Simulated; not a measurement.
Species: Fr III. Configuration: [Hg] 6p4 5f1 (not the ground configuration). All-electron calculation, Dirac Kohn-Sham, BLYP, spin-unpolarised, spherical densities, point nucleus; open shells fill j = l - 1/2 first. Program: a radial shooting solver on a logarithmic mesh with Libxc functionals.

Normalised radial functions P(r) = r R(r) (large component), r in bohr:

r           5d5/2    6p3/2    7s1/2
0.00109    0.0000   0.0010   0.0224
0.001279   0.0000   0.0013   0.0248
0.001501   0.0000   0.0018   0.0274
0.001761   0.0001   0.0024   0.0301
0.002067   0.0001   0.0032   0.0329
0.002406   0.0001   0.0043   0.0356
0.002823   0.0002   0.0057   0.0384
0.003313   0.0003   0.0075   0.0410
0.003888   0.0005   0.0099   0.0433
0.004563   0.0008   0.0130   0.0451
0.005355   0.0012   0.0170   0.0460
0.006234   0.0018   0.0218   0.0459
0.007315   0.0028   0.0281   0.0444
0.008585   0.0044   0.0359   0.0412
0.01007    0.0067   0.0454   0.0357
0.01182    0.0102   0.0567   0.0278
0.01387    0.0154   0.0697   0.0171
0.01615    0.0226   0.0833   0.0045
0.01895    0.0334   0.0985  -0.0110
0.02224    0.0487   0.1131  -0.0279
0.0261     0.0699   0.1255  -0.0446
0.03063    0.0984   0.1329  -0.0591
0.03566    0.1335   0.1324  -0.0680
0.04185    0.1794   0.1207  -0.0694
0.04911    0.2337   0.0943  -0.0599
0.05763    0.2933   0.0518  -0.0380
0.06762    0.3515  -0.0052  -0.0048
0.07936    0.3976  -0.0707   0.0348
0.09239    0.4166  -0.1302   0.0706
0.1084     0.3943  -0.1746   0.0953
0.1272     0.3137  -0.1832   0.0953
0.1493     0.1680  -0.1430   0.0641
0.1752    -0.0341  -0.0533   0.0051
0.2056    -0.2628   0.0687  -0.0657
0.2394    -0.4592   0.1823  -0.1202
0.2809    -0.5865   0.2565  -0.1378
0.3296    -0.5804   0.2465  -0.0990
0.3868    -0.4158   0.1396  -0.0099
0.4539    -0.1098  -0.0401   0.0990
0.5285     0.2586  -0.2264   0.1796
0.6202     0.6470  -0.3696   0.2006
0.7278     0.9509  -0.3985   0.1372
0.854      1.1088  -0.2873   0.0037
1.002      1.1040  -0.0571  -0.1550
1.176      0.9656   0.2325  -0.2803
1.369      0.7624   0.4951  -0.3230
1.607      0.5318   0.6970  -0.2642
1.886      0.3297   0.7859  -0.1064
2.213      0.1801   0.7580   0.1128
2.597      0.0854   0.6398   0.3378
3.047      0.0346   0.4756   0.5117
3.547      0.0124   0.3180   0.5926
4.163      0.0034   0.1813   0.5765
4.885      0.0007   0.0880   0.4755
5.733      0.0001   0.0356   0.3330
6.728      0.0000   0.0116   0.1964
7.895      0.0000   0.0030   0.0959
9.191      0.0000   0.0006   0.0399
10.79      0.0000   0.0001   0.0125
12.66      0.0000   0.0000   0.0030

5d5/2: eigenvalue -71.847 eV, 2 radial nodes at r = 0.171, 0.476 bohr, <r> = 1.05 bohr, 90 % of the charge inside 1.54 bohr. 6p3/2: eigenvalue -26.071 eV, 4 radial nodes at r = 0.0667, 0.188, 0.439, 1.04 bohr, <r> = 2.22 bohr, 90 % of the charge inside 3.21 bohr. 7s1/2 (empty): eigenvalue -12.813 eV, 6 radial nodes at r = 0.0170, 0.0690, 0.177, 0.393, 0.857, 2.04 bohr, <r> = 4.06 bohr, 90 % of the charge inside 5.74 bohr.

The calculation behind this took 0.27 s (wall time) on one thread (processor not recorded).
